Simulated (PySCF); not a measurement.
Cost against size for one kind of job: GIAO PBE0/pcSseg-1 NMR shielding, non-relativistic, gas phase (PySCF 2.14.0, density-fitted response routines); work: shieldings, charges and field gradients. Hardware: one thread of an Arm Neoverse V1, shared host. The host was shared with other jobs, so the times are rough.

| species (SMILES) | atoms | electrons | basis functions | SCF cycles | wall time |
| --- | --- | --- | --- | --- | --- |
| [NH3+][BH2-]Cl | 8 | 34 | 83 | 11 | 3.8 s |
| CC=[Se] | 7 | 50 | 95 | 12 | 5.2 s |
| C#C/C(=C\C#N)OC | 13 | 56 | 161 | 16 | 16 s |
| O=Cc1cccnc1 | 13 | 56 | 161 | 15 | ? |
| F[SiH2]CCS[SiH3] | 15 | 74 | 168 | 12 | 24 s |
| FCC[SiH2]S[SiH3] | 15 | 74 | 168 | 12 | 23 s |
| F[SiH2][C@H]([SiH3])CS | 15 | 74 | 168 | 12 | 25 s |
| C[Si@@H](CF)S[SiH3] | 15 | 74 | 168 | 12 | 29 s |
| C=NCC(=C)[BH2-][N+]#CC | 20 | 66 | 208 | 15 | 55 s |
| C#C[Si@@](Cl)(Br)[C@H](Cl)CC | 16 | 120 | 233 | 13 | 61 s |

Q: Estimate the withheld figures.

A: `O=Cc1cccnc1`: 15 s.

Q: With all rows, how does the wall time grow with the number of basis functions N?

A: A straight line through log(time) against log(N) has slope 2.7 between N = 83 and 233, and the rows scatter about it by a factor of about 1.2 (standard error of the fit). This is a fit to these rows, whose iteration counts differ, not the method's formal scaling.
